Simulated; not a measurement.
Input (CCSD(T)/STO-3G):

Input:
```yaml
crystal:
  periodic: [false, false, false]
  atoms:
    - {symbol: Te, position_ang: [0.00000000, 0.00000000, 0.00000000]}
    - {symbol: F, position_ang: [0.00000000, 0.00000000, 2.10670759]}
    - {symbol: F, position_ang: [-0.00000000, -0.00000000, -2.10670759]}
basis:
  gaussian:
    orbitals: STO-3G
total_charge: -1
magnetization: {spin_polarized: true, initial_magnetization: 1}
correlation: {method: ccsd_t, electrons: outside_noble_gas}
```

End of the output:

```
determinant -183485.88429140 eV, -6742.9818765098 hartree, with singles and doubles -183486.92113580 eV, -6743.0199798387 hartree
determinant -183482.62138347 eV, -6742.8619668547 hartree, with singles and doubles -183485.16872035 eV, -6742.9555797585 hartree
25 core orbitals not correlated, not the lowest: weight in the atoms' cores, before any rotation towards them, 0.697 or more for the frozen orbitals, at most 0.301 for the correlated occupied ones
reference -183485.88429140 eV, -6742.9818765098 hartree; 11, 10 occupied and 1, 2 virtual orbitals, 427 factors
second order -0.38618386 eV of doubles, -0.00000000 eV of singles
coupled cluster: 0.04 GiB planned
cycle   1  -1.03629230 eV  change    5.5e-4 eV  update   6.1e-4
cycle   2  -1.03584303 eV  change    4.5e-4 eV  update   3.9e-4
cycle   3  -1.03560518 eV  change    2.4e-4 eV  update   1.9e-4
cycle   4  -1.03566364 eV  change   -5.8e-5 eV  update   5.1e-5
cycle   5  -1.03577695 eV  change   -1.1e-4 eV  update   3.4e-5
cycle   6  -1.03578284 eV  change   -5.9e-6 eV  update   6.5e-6
coupled cluster: 0.04 GiB planned
perturbative correction -0.00419830 eV, -0.0001542848 hartree
Total energy: -183486.92427255 eV, -6743.0200951119 hartree
```

The determinant is spin-contaminated: <S^2> is 0.99 against 0.75 for a pure state.
